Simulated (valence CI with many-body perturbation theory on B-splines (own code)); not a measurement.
Values are calculated unless marked as measured or tabulated.
**Es75+: magnetic and hyperfine properties of the levels**

Level of theory: configuration interaction combined with many-body perturbation theory (CI+MBPT): six valence electrons over a frozen Dirac-Fock core [Ar], a basis of 7 s, 7 p, 8 d, 6 f, 4 g, 1 h functions for each j, with the one-electron correlation potential Σ1 (screened to all orders), the two-electron term Σ2, the three-electron term Σ3, Breit, model QED; selected single and double excitations, second order for the rest, scaled by the run's own slope (own B-spline code, finite nucleus).

The last digits are not significant, and no measured levels were compared; by estimate large intervals hold to a few tenths of a per cent, small ones and those within an open d or f shell to about a per cent. Among the levels kept, up to 590 cm⁻¹ of a level comes from second order outside the variational space, and about a tenth of that is noise between levels of different J, which matters for small intervals. The list stops below the first excitations out of the core. Only levels of the ground parity were solved; by the run's estimate the other parity begins above the list, which can be wrong where configurations are misplaced.

A/g_I is the dipole constant over the nuclear g factor μ/I (μ in nuclear magnetons, uniformly magnetised nucleus), B/Q the quadrupole constant per barn. Both hold the static response of the core; the bare values leave it out. Large factors of s and p1/2 electrons are usually good to 5 to 10 %; those of open d and f shells near neutrality can be off by tens of per cent, and small factors of p3/2, d and f electrons come from cancelling terms and can be off by a factor of two or in sign, in half-filled shells by more. B is blank for J = 1/2, where it vanishes, and for nearly pure S terms. Energies count from the lowest level. Levels with J = 0 are left out.

Levels are named by their leading jj configuration (3d3/2^4 stands for four electrons in 3d with j = 3/2), which in mixed levels can hold well under half, so a name can repeat and another be missing. Letters in brackets count levels of one name in rising energy.

| Level | E (cm⁻¹) | g | A/g_I (MHz) | A/g_I bare | B/Q (MHz/b) | B/Q bare |
| --- | --- | --- | --- | --- | --- | --- |
| (3d3/2^4 3d5/2^2) J=4 | 0 | 1.194 | 107000 | 109000 | 188000 | 188000 |
| (3d3/2^4 3d5/2^2) J=2 | 104310 | 1.206 | 105000 | 108000 | -126000 | -126000 |
| (3d3/2^3 3d5/2^3) J=4 [a] | 2163400 | 1.174 | 110000 | 113000 | 182000 | 183000 |
| (3d3/2^3 3d5/2^3) J=3 [a] | 2168200 | 1.285 | 66300 | 69600 | -8170 | -8660 |
| (3d3/2^3 3d5/2^3) J=1 [a] | 2232200 | 1.185 | 120000 | 123000 | -66100 | -65600 |
| (3d3/2^3 3d5/2^3) J=6 | 2234700 | 1.081 | 156000 | 158000 | -218000 | -219000 |
| (3d3/2^3 3d5/2^3) J=5 | 2244400 | 1.116 | 137000 | 139000 | 109000 | 110000 |
| (3d3/2^3 3d5/2^3) J=2 [a] | 2345700 | 0.999 | 188000 | 189000 | -135000 | -135000 |
| (3d3/2^3 3d5/2^3) J=3 [b] | 2360900 | 1.060 | 164000 | 166000 | -5720 | -6580 |
| (3d3/2^3 3d5/2^3) J=4 [b] | 2529400 | 1.040 | 174000 | 175000 | -193000 | -193000 |
| (3d3/2^3 3d5/2^3) J=3 [c] | 2554000 | 1.045 | 172000 | 174000 | -224000 | -224000 |
| (3d3/2^3 3d5/2^3) J=1 [b] | 2554900 | 1.283 | 48200 | 51300 | 139000 | 139000 |
| (3d3/2^3 3d5/2^3) J=2 [b] | 2561200 | 1.105 | 143000 | 145000 | 284000 | 285000 |

Run time: the calculation behind this took 3.1 min of wall time on one thread of Intel Xeon at 2.3 GHz. The host was shared, so the time is rough.
